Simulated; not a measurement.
Values are calculated unless marked as measured or tabulated.
Species: Pu LVIII. Configuration: [Kr] 4d1.

Code: a radial shooting solver on a logarithmic mesh with Libxc functionals. Model: scalar-relativistic Kohn-Sham, BLYP, spin-polarised, spherical densities, finite nucleus; open shells are filled with parallel spins first (spin-orbit coupling, left out, can overturn this in heavy ions); Fermi nuclear charge, rms radius 5.8948 fm.

Energy parts (Ry):
| part | energy |
|---|---|
| total | -53980.0862 |
| kinetic | 64881.0720 |
| electron-nucleus | -127833.0877 |
| Hartree | 9693.7416 |
| exchange-correlation | -721.8120 |

Orbitals (lengths in bohr, moments of r in powers of bohr; r(max) is where P^2 peaks):
orbital  occ.  eigenvalue (Ry)    r(max)
1s up       1        -9217.560  0.007817
1s down     1        -9217.558  0.007817
2s up       1        -1929.619   0.04672
2s down     1        -1929.498   0.04671
2p up       3        -1633.652   0.04014
2p down     3        -1633.546   0.04013
3s up       1        -657.7885    0.1316
3s down     1        -657.7224    0.1316
3p up       3        -575.2476    0.1345
3p down     3        -575.1734    0.1345
3d up       5        -508.2229    0.1096
3d down     5        -508.1154    0.1096
4s up       1        -311.2204    0.2791
4s down     1        -310.8758    0.2791
4p up       3        -280.7586    0.2936
4p down     3        -280.4164    0.2936
4d up       1        -254.0981    0.2876
4d down     0        -253.7560    0.2876

The highest occupied level is 4d up at -3457.2 eV. The density falls to 0.001 e/bohr^3 at r = 0.79 bohr.

Timing: the calculation behind this needed 0.2 s of wall time on one thread (processor not recorded).
